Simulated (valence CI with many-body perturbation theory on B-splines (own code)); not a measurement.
## Ra²⁴⁺: electric-dipole lines

Computed by valence CI with perturbative core correlation (CI+MBPT): four valence electrons over a frozen Dirac-Fock core [Kr] 4d10 4f14, a basis of 11 s, 11 p, 9 d, 7 f, 5 g, 2 h, 1 i functions for each j, with the one-electron correlation potential Σ1 (screened to all orders), the two-electron term Σ2, the three-electron term Σ3, Breit, model QED; selected single and double excitations, second order for the rest (own B-spline code, finite nucleus).

No measured spectrum was set against this ion. As an estimate, levels hold to about 250 cm⁻¹ or 0.2 % of their energy and the worst to 1 %, as in measured heavy ions of charge 2 to 7. The list stops below the first excitations out of the core.

Lines 1 to 8 of 8 in falling wavelength, among levels below 921660 cm⁻¹, chosen from the strongest by gf and those to the six lowest levels. Wavelengths and rates use the calculated energies, so an error of 2000 cm⁻¹ moves a line at 221.6 nm by 4.4 % and its rate by three times that or more. Electric multipoles are in the length gauge, E1 and E2 with the static RPA response of the core. Weak lines are less certain than strong ones. Lines between different terms over intervals too small for the method are left out, as are lines whose strength nearly cancels. The highest levels of a list are the least certain.

Levels are named by their leading jj configuration (3d3/2^4 stands for four electrons in 3d with j = 3/2), which in mixed levels can hold well under half, so a name can repeat and another be missing.

| λ vac (nm) | Upper | Lower | A (s⁻¹) | S (a.u.) with core polarisation | S without |
| --- | --- | --- | --- | --- | --- |
| 221.6 | (5s 5p1/2^2 5p3/2) J=2 | (5s^2 5p3/2^2) J=2 | 6.62e+04 | 1.78e-03 | 2.15e-03 |
| 151.1 | (5s 5p1/2^2 5p3/2) J=1 | (5s^2 5p3/2^2) J=0 | 1.44e+05 | 7.38e-04 | 9.01e-04 |
| 92.78 | (5s 5p1/2^2 5p3/2) J=1 | (5s^2 5p3/2^2) J=2 | 2.62e+06 | 3.10e-03 | 3.76e-03 |
| 22.49 | (5s 5p1/2^2 5p3/2) J=2 | (5s^2 5p1/2 5p3/2) J=2 | 5.70e+09 | 1.60e-01 | 1.95e-01 |
| 21.56 | (5s 5p1/2^2 5p3/2) J=2 | (5s^2 5p1/2 5p3/2) J=1 | 6.97e+09 | 1.72e-01 | 2.10e-01 |
| 19.71 | (5s 5p1/2^2 5p3/2) J=1 | (5s^2 5p1/2 5p3/2) J=2 | 1.90e+10 | 2.16e-01 | 2.61e-01 |
| 19.00 | (5s 5p1/2^2 5p3/2) J=1 | (5s^2 5p1/2 5p3/2) J=1 | 4.86e+09 | 4.94e-02 | 5.95e-02 |
| 10.98 | (5s 5p1/2^2 5p3/2) J=1 | (5s^2 5p1/2^2) J=0 | 1.61e+11 | 3.15e-01 | 3.77e-01 |

The calculation behind this needed 2.3 min of wall time on one thread of AMD EPYC 7R43 (Zen 3). The host was shared with other jobs.
